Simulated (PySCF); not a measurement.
Someone meant to run M062X/pcseg-1 in PySCF on Br₂, triplet, at a GFN2-xTB geometry (a higher spin typed on purpose: for a closed-shell molecule this is an excited state).

The PySCF input:
```python
from pyscf import gto, scf, dft

mol = gto.M(
    atom='''
Br   -0.00000000   -0.00000000   -1.42665696
Br    0.00000000    0.00000000   -0.57066278
''',
    basis='pcseg-1',
    spin=2,
    verbose=4,
)

mf = dft.UKS(mol)
mf.xc = 'm062x'
mf.kernel()
```

What the program printed (banner, timings and long lists left out):

```
PySCF version 2.14.0

[INPUT] verbose = 4
[INPUT] num. atoms = 2
[INPUT] num. electrons = 70
[INPUT] charge = 0
[INPUT] spin (= nelec alpha-beta = 2S) = 2
[INPUT] symmetry False subgroup None
[INPUT] Mole.unit = angstrom
[INPUT] Symbol           X                Y                Z      unit          X                Y                Z       unit  Magmom
[INPUT]  1 Br     0.000000000000   0.000000000000  -1.426656960000 AA    0.000000000000   0.000000000000  -2.695990928105 Bohr   0.0
[INPUT]  2 Br     0.000000000000   0.000000000000  -0.570662780000 AA    0.000000000000   0.000000000000  -1.078396363683 Bohr   0.0

nuclear repulsion = 757.297302391706
number of shells = 6
number of NR pGTOs = 164
number of NR cGTOs = 54
basis = pcseg-1
ecp = {}

******** <class 'pyscf.dft.uks.UKS'> ********
method = UKS
initial guess = minao
damping factor = 0
level_shift factor = 0
DIIS = <class 'pyscf.scf.diis.CDIIS'>
diis_start_cycle = 1
diis_space = 8
diis_damp = 0
SCF conv_tol = 1e-09
SCF conv_tol_grad = None
SCF max_cycles = 50
direct_scf = True
direct_scf_tol = 1e-13
number electrons alpha = 36  beta = 34
XC library pyscf.dft.libxc version 7.1.2
    S. Lehtola, C. Steigemann, M. J. T. Oliveira, and M. A. L. Marques,  SoftwareX 7, 1–5 (2018)
XC functionals = m062x
    Y. Zhao and D. G. Truhlar,  Theor. Chem. Acc. 120, 215 (2008)
    Y. Zhao and D. G. Truhlar,  Theor. Chem. Acc. 120, 215 (2008)
radial grids:
    Treutler-Ahlrichs [JCP 102, 346 (1995); DOI:10.1063/1.469408] (M4) radial grids

becke partition: Becke, JCP 88, 2547 (1988); DOI:10.1063/1.454033
pruning grids: <function nwchem_prune>
grids dens level: 3
symmetrized grids: False
atomic radii adjust function: <function treutler_atomic_radii_adjust>
small_rho_cutoff = 0
Set gradient conv threshold to 3.16228e-05
tot grids = 40848
init E= -5152.74477622003

cycle= 1 E= -5135.98001136507  delta_E= 16.8  |g|= 0.227  |ddm|= 4.92
cycle= 2 E= -5136.007131843  delta_E= -0.0271  |g|= 0.0818  |ddm|= 1.37

cycle= 3 E= -5136.01031095305  delta_E= -0.00318  |g|= 0.0151  |ddm|= 0.378
cycle= 4 E= -5136.01050441694  delta_E= -0.000193  |g|= 0.00304  |ddm|= 0.0739
cycle= 5 E= -5136.01055062643  delta_E= -4.62e-05  |g|= 0.00152  |ddm|= 0.0418
cycle= 6 E= -5136.01056893496  delta_E= -1.83e-05  |g|= 0.000287  |ddm|= 0.0415
cycle= 7 E= -5136.01056967887  delta_E= -7.44e-07  |g|= 0.00015  |ddm|= 0.00839
cycle= 8 E= -5136.01056999731  delta_E= -3.18e-07  |g|= 0.000141  |ddm|= 0.00454
cycle= 9 E= -5136.01057101365  delta_E= -1.02e-06  |g|= 0.000119  |ddm|= 0.0161
cycle= 10 E= -5136.01057342427  delta_E= -2.41e-06  |g|= 3.04e-05  |ddm|= 0.075
cycle= 11 E= -5136.01057345409  delta_E= -2.98e-08  |g|= 1.13e-05  |ddm|= 0.00608
cycle= 12 E= -5136.01057345944  delta_E= -5.35e-09  |g|= 1.62e-06  |ddm|= 0.00374
cycle= 13 E= -5136.01057345948  delta_E= -4.55e-11  |g|= 1.36e-06  |ddm|= 0.000166
Extra cycle  E= -5136.0105734595  delta_E= -1.18e-11  |g|= 1.34e-06  |ddm|= 1.5e-05
converged SCF energy = -5136.0105734595  <S^2> = 2.0011914  2S+1 = 3.0007941
```

### Question
Why isn't this the intended calculation, and what should change?

### Answer
Atom 2 was placed far too close to atom 1. The run ends without an error, but with the wrong result: -5136.01057 Eh against -5147.71976 Eh for the correct input (11.71 Eh). Sign: nuclear repulsion 757.30 Eh in place of 227.19 Eh. <S^2> gives no warning: 2.00 here and 2.01 for the correct input, both normal for a triplet. Mend: move it back to a bonding distance.
```diff
-Br    0.00000000    0.00000000   -0.57066278
+Br    0.00000000    0.00000000    1.42665696
 ''',
```
